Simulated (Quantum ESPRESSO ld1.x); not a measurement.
Results of a calculation; reference values are marked as such.
Np LXXXV, configuration [He] 2s2 2p5.

Code: ld1.x of Quantum ESPRESSO 7.5. Model: Dirac Kohn-Sham, LDA (Slater exchange, Perdew-Zunger correlation), spin-unpolarised, spherical densities, point nucleus; open shells are shared between the two j in proportion to 2j + 1.

Energy parts (hartree):
| part | energy |
|---|---|
| total | -17640.03 |
| kinetic | 23280.51 |
| electron-nucleus | -41685.02 |
| Hartree | 923.88 |
| exchange-correlation | -159.40 |

Orbitals (lengths in bohr, moments of r in powers of bohr; r(max) is where P^2 peaks):
\begin{tabular}{lrrrrr}
orbital & occ. & eigenvalue (hartree) & r(max) & <1/r> & small-component weight \\ \hline
1s1/2 & 2 & -4714.31 & 0.0079 & 125.6 & 1.31e-01 \\
2s1/2 & 2 & -1138.15 & 0.047 & 32.41 & 3.19e-02 \\
2p1/2 & 1.66667 & -1116.24 & 0.034 & 32.22 & 3.19e-02 \\
2p3/2 & 3.33333 & -961.073 & 0.042 & 23.56 & 2.71e-02 \\
\end{tabular}

The highest occupied level is 2p3/2 at -26152 eV. The density falls to 0.001 e/bohr^3 at r = 0.25 bohr. For comparison, the ionisation energy in NIST's Atomic Spectra Database is 26300 eV (theoretical). In exact Kohn-Sham theory the highest level is minus the ionisation energy; the functional's error, spin-orbit coupling or QED terms that a run lacks, the filling of open shells and the uncertainty of a tabulated value can all part the two. Summed over all electrons, <r^2> = 0.02354 bohr^2, which gives a Langevin (diamagnetic) susceptibility term of -0.0186 x 10^-6 cm^3/mol.

Beside tabulated values, note that spin-unpolarised runs miss the spin-polarisation part of the exchange energy of open shells.

Run time: the calculation behind this took 0.67 s (wall time) on one thread (processor not recorded).
